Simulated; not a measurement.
Calculated with an electronic-structure code (gas phase, PBE0-D4/def2-TZVP geometries, no zero-point term in ΔE). CCSD(T)/CBS is the MP2 limit (def2-TZVPP, def2-QZVPP) plus CCSD(T) − MP2 in def2-TZVPP, frozen cores. DFT in def2-TZVPP. B3LYP here is the variant with VWN-RPA as its local correlation; programs differ in this. Elements past krypton have def2 core potentials. For Sb outer-core shells are correlated without core-valence functions, which leaves a few kJ/mol of doubt a bond. Each species was taken in one conformer, which may not be the lowest.

`[F][AlH][SbH2]` + `FBOC[SiH3]` → `F[BH][AlH][F]` + `[SiH3]C[O][SbH2]`  (redistribution)

Q: Is it downhill or uphill in electronic energy at CCSD(T)/CBS, and by how much? (Estimate.)

A: Computed: Uphill: ΔE = +2.80 eV.

Q: What do these levels give: PBE-D4, PBE0-D4, B3LYP-D4, ωB97M-V, r2SCAN, PBE0, MP2/def2-TZVPP, SCS-MP2/def2-TZVPP, CCSD/def2-TZVPP, HF/def2-QZVPP, MP2/CBS(def2), CCSD/CBS(def2)? (An estimate is asked.)

A: The calculation gave: PBE-D4 2.75, PBE0-D4 2.87, B3LYP-D4 2.76, ωB97M-V 2.84, r2SCAN 2.89, PBE0 2.89, MP2/def2-TZVPP 2.92, SCS-MP2/def2-TZVPP 2.81, CCSD/def2-TZVPP 2.85, HF/def2-QZVPP 2.89, MP2/CBS(def2) 2.89, CCSD/CBS(def2) 2.82 eV.

Largest T1 diagnostic among the species: 0.014.

From PBE to PBE0 (25 % exact exchange), in def2-TZVPP and without D4, ΔE moves by +0.12 eV. The D4 term adds −0.05 eV with B3LYP and −0.02 eV with PBE0; it sums over pairs of atoms, weighted by their polarisabilities, and B3LYP, whose exchange is more repulsive, gets the larger term.

Wall-clock times of runs on species here (6 to 11 atoms): PBE-D4/def2-TZVPP single point (4 runs), 1.6 to 3.2 s each; B97M-V/def2-TZVPP single point (3 runs), 6.5 to 7 s each; MP2/def2-QZVPP single point (4 runs), 8 to 25 s each; CCSD(T)/def2-TZVPP single point (4 runs), 26 s to 4.1 min each. They ran on 2 to 4 threads of various Arm Neoverse and Intel Xeon processors (where recorded). Some hosts were shared with other jobs. The program was a development build.
